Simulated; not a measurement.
`C[N]=[W]([NH2])(=[N]C)[O]C` + CH₃OH → `C[N]=[W](=[N]C)([O]C)[O]C` + NH₃  (ligand exchange at a W–N bond)

Isolated molecules relaxed with PBE0-D4/def2-TZVP; ΔE leaves out vibrations. CBS: MP2 limit from def2 TZ/QZ plus the TZ coupled-cluster correction, frozen cores. This one scheme is used for every species. Functionals use def2-TZVPP. def2 core potentials past Kr. For W outer-core shells are correlated without core-valence functions, which leaves a few kJ/mol of doubt a bond. One conformer a species, not always the lowest.

Task: Is it downhill or uphill in electronic energy at CCSD(T)/CBS, and by how much? (An estimate is asked.)

Result: the program gave: Downhill: ΔE = -33.8 kJ/mol.

Task: What do these levels give: B97M-V, r2SCANh-D4, CAM-B3LYP-D4, LC-ωPBE, HF/def2-SVP, CCSD(T)/def2-SVP? (Best estimate.)

Result: The calculation gave: B97M-V -43.8, r2SCANh-D4 -38.8, CAM-B3LYP-D4 -38.8, LC-ωPBE -33.8, HF/def2-SVP -36.7, CCSD(T)/def2-SVP -40.3 kJ/mol.

Largest T1 diagnostic among the species: 0.018.

From r2SCAN to r2SCAN0 (25 % exact exchange), in def2-TZVPP and without D4, ΔE moves by +4.0 kJ/mol. At CCSD(T), def2-SVP lies −6.5 kJ/mol from the extrapolated value and def2-TZVPP −2.1 kJ/mol. Leaving LDA and LC-ωPBE aside and taking each functional with its dispersion term where it has one, the values, not all of them listed here, spread over 9.7 kJ/mol, from B97M-V to PBE-QIDH.

Wall times of runs on species here (4 to 21 atoms): B3LYP-D4/def2-TZVPP single point (4 runs), 0.83 to 9 s each on 2 to 4 threads, plus one NVIDIA H100 GPU for 2 of the runs; PBE0-D4/def2-TZVP relaxation (4 runs), 2.4 s to 2.4 min each on 2 to 4 threads, plus one NVIDIA H100 GPU for 2 of the runs. The processor was AMD EPYC 7R13 (where recorded). Some hosts and some GPUs were shared with other jobs. The program was a development build.
